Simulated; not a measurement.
Mt I, 109 electrons, occupied as [Rn] 5f14 6d7 7s2 (a chosen configuration; the ground configuration is not known).

Calculated with a radial shooting solver on a logarithmic mesh with Libxc functionals: Dirac Kohn-Sham, PBE, spin-unpolarised, spherical densities, point nucleus; open shells fill j = l - 1/2 first.

Energy parts (eV):
| part | energy |
|---|---|
| total | -1199147.12 |
| kinetic | 1693739.62 |
| electron-nucleus | -3305855.62 |
| Hartree | 431126.37 |
| exchange-correlation | -18157.49 |

Orbitals (lengths in bohr, moments of r in powers of bohr; <r^-3> diverges for s and p1/2):
orbital  occ.  eigenvalue (eV)      <r>  <r^-3>  small-component weight
1s1/2       2        -178935.5  0.01026       -                1.95e-01
2s1/2       2        -35874.96  0.04220       -                4.76e-02
2p1/2       2        -34716.53  0.03314       -                4.77e-02
2p3/2       4        -25379.09  0.04605   66660                3.67e-02
3s1/2       2        -9524.817   0.1116       -                1.66e-02
3p1/2       2        -9011.347   0.1037       -                1.66e-02
3p3/2       4        -6766.640   0.1268   17880                1.33e-02
3d3/2       4        -6036.025   0.1082    3232                1.32e-02
3d5/2       6        -5641.455   0.1145    2203                1.25e-02
4s1/2       2        -2671.232   0.2399       -                6.42e-03
4p1/2       2        -2431.691   0.2362       -                6.30e-03
4p3/2       4        -1799.396   0.2786    5169                5.04e-03
4d3/2       4        -1447.178   0.2704   909.3                4.81e-03
4d5/2       6        -1342.704   0.2818   598.2                4.55e-03
4f5/2       6        -879.6398   0.2616   161.1                4.19e-03
4f7/2       8        -849.2713   0.2669   146.7                4.08e-03
5s1/2       2        -668.2682   0.4778       -                2.38e-03
5p1/2       2        -565.0769   0.4882       -                2.26e-03
5p3/2       4        -388.5284   0.5732    1434                1.75e-03
5d3/2       4        -244.0458   0.6110   225.0                1.51e-03
5d5/2       6        -218.8223   0.6373   144.7                1.41e-03
6s1/2       2        -111.6179   0.9990       -                6.65e-04
6p1/2       2         -76.7907    1.081       -                5.66e-04
5f5/2       6         -51.3417   0.7684   27.06                9.67e-04
5f7/2       8         -46.4367   0.7881   24.09                9.26e-04
6p3/2       4         -43.2495    1.331   251.0                3.75e-04
7s1/2       2          -8.0921    2.694       -                8.63e-05
6d3/2       4          -6.9958    1.901   20.68                1.83e-04
6d5/2       3          -4.8286    2.093   11.76                1.52e-04

The highest occupied level is 6d5/2 at -4.829 eV. Summed over all electrons, <r^2> = 82.00 bohr^2, which gives a Langevin (diamagnetic) susceptibility term of -64.9 x 10^-6 cm^3/mol. The density falls to 0.001 e/bohr^3 at r = 4.54 bohr.

Cost: the calculation behind this took 0.3 s of wall time on one thread (processor not recorded).
